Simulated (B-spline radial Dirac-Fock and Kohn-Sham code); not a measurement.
## Electron momentum distribution of Mt⁹²⁺: Compton profiles

System: Mt⁹²⁺, configuration [Ne] 3s2 3p5 (predicted ground configuration).

The run's input, task.json:

```json
{"items": [{
  "Z": 109,
  "q": 92,
  "cfg": [[1, 0, 2], [2, 0, 2], [2, 1, 6], [3, 0, 2], [3, 1, 5]],
  "A": 277,
  "rrms": 6.0196,
  "do": ["scatter"],
  "s": [0.0, 0.04, 0.05, 0.06, 0.08, 0.09, 0.12, 0.14, 0.17, 0.21, 0.26, 0.31, 0.38, 0.47, 0.57, 0.7, 0.86, 1.05, 1.28, 1.57, 1.92, 2.35, 2.87],
  "pz": [0, 0.1, 0.14, 0.21, 0.3, 0.44, 0.63, 0.92, 1.3, 1.9, 2.8, 4.0, 5.8, 8.4, 12.0, 18.0, 25.0, 37.0, 53.0, 77.0, 110.0],
  "hv_scatter": [8047.8, 10000, 17479.3, 20000, 30000, 100000, 200000, 1000000]
}]}
```

Run with: `python xray_run.py task.json out`

Calculated with a radial atomic solver, using the impulse approximation on relativistic Hartree-Fock (Dirac-Fock) wave functions, averaged over the configuration. pz is in atomic units of momentum; subshell profiles are per electron, for a selection of subshells; open shells are spread over both j values by their weights.

```csv
pz,J total,J 1s1/2,J 2p1/2,J 2p3/2,J 3p3/2
5.8,0.3082,0.00546,0.00931,0.0123,0.0270
8.4,0.2806,0.00543,0.00930,0.0122,0.0251
12,0.2330,0.00537,0.00923,0.0120,0.0199
18,0.1573,0.00521,0.00894,0.0113,0.00947
25,0.1039,0.00497,0.00822,0.00964,0.00288
37,0.06263,0.00445,0.00632,0.00609,0.00152
53,0.03274,0.00365,0.00374,0.00264,0.00106
77,0.01371,0.00253,0.00150,0.000672,0.000301
110,0.005698,0.00146,0.000464,0.000121,5.24e-05
```

Q: What is the peak value J(0), and which subshell contributes most to it?

A: J(0) = 0.3344. The 3p3/2 subshell gives the largest part, 28 %.

Mean momentum ⟨p⟩ by subshell (a.u.): 1s1/2 163, 2s1/2 58.1, 2p1/2 73.8, 2p3/2 51.2, 3s1/2 29.3, 3p1/2 34.5, 3p3/2 27.9.
